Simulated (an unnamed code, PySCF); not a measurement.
CH3Li, singlet, at a GFN2-xTB geometry (such geometries of metal compounds can be far from the true shape). Base run: PySCF with CASSCF(4,5)/6-31G.

The PySCF input:
```python
from pyscf import gto, scf, mcscf
import numpy

mol = gto.Mole()
mol.atom = '''
    Li   -1.062434   -0.645958   -0.918277
    C     0.254439    0.154699    0.219916
    H     0.806971   -0.571765    0.824206
    H    -0.165607    0.866160    0.937963
    H     1.019303    0.715288   -0.326831
'''
mol.basis = '6-31g'
mol.charge = 0
mol.spin = 0
mol.verbose = 4
mol.build()

mf = scf.RHF(mol)
mf.kernel()
mc = mcscf.CASSCF(mf, 5, 4)
mc.fix_spin_(ss=0.0)
mc.kernel()
occ = numpy.linalg.eigvalsh(mc.fcisolver.make_rdm1(mc.ci, mc.ncas, mc.nelecas))[::-1]
ss = mc.fcisolver.spin_square(mc.ci, mc.ncas, mc.nelecas)[0]
print('natural occupations', occ.round(4), ' <S^2>', round(ss, 4))
```

Programs used: unnamed code, PySCF; a row that names a program was run with it.

The base run was repeated with changes; each row names its change, and settings that it needs were set with it.

```tsv
change	ΔE vs base (kcal/mol)	natural occupations	<S^2> of the state
base	0.000	1.98 1.97 0.03 0.02 0.01	0.00
correction = SC-NEVPT2	-42.62	1.98 1.97 0.03 0.02 0.01	0.00
code = unnamed	0.001	-	-
orbitals = fixed (CASCI)	25.42	2.00 2.00 0.00 0.00 0.00	0.00
code = unnamed; correction = SC-NEVPT2, all electrons	-42.64	-	-
fix_spin_ = off	0.000	1.98 1.97 0.03 0.02 0.01	0.00
active space = 8 electrons, 9 orbitals	(withheld)	(withheld)	0.00
active space = 2 electrons, 2 orbitals	(withheld)	(withheld)	0.00
orbitals = fixed (CASCI); correction = SC-NEVPT2	(withheld)	2.00 2.00 0.00 0.00 0.00	0.00
conv_tol = 1e-5	0.000	1.98 1.97 0.03 0.02 0.01	0.00
state_average = 2 states	6.08	-	-
```

### Question
What belongs in the gaps?

### Answer

- active space = 8 electrons, 9 orbitals, ΔE vs base (kcal/mol): -31.29
- active space = 8 electrons, 9 orbitals, natural occupations: 1.98 1.98 1.98 1.97 0.03 0.02 0.02 0.02 0.00
- active space = 2 electrons, 2 orbitals, ΔE vs base (kcal/mol): 17.26
- active space = 2 electrons, 2 orbitals, natural occupations: 1.97 0.03
- orbitals = fixed (CASCI); correction = SC-NEVPT2, ΔE vs base (kcal/mol): -36.41

Active orbitals are taken around the Fermi level unless the row says otherwise; CASSCF can end in different local minima, and two programs can end on different orbitals. State-averaged rows give the lowest state.

The unnamed code warned in this series: other orbitals give a lower active-space energy.
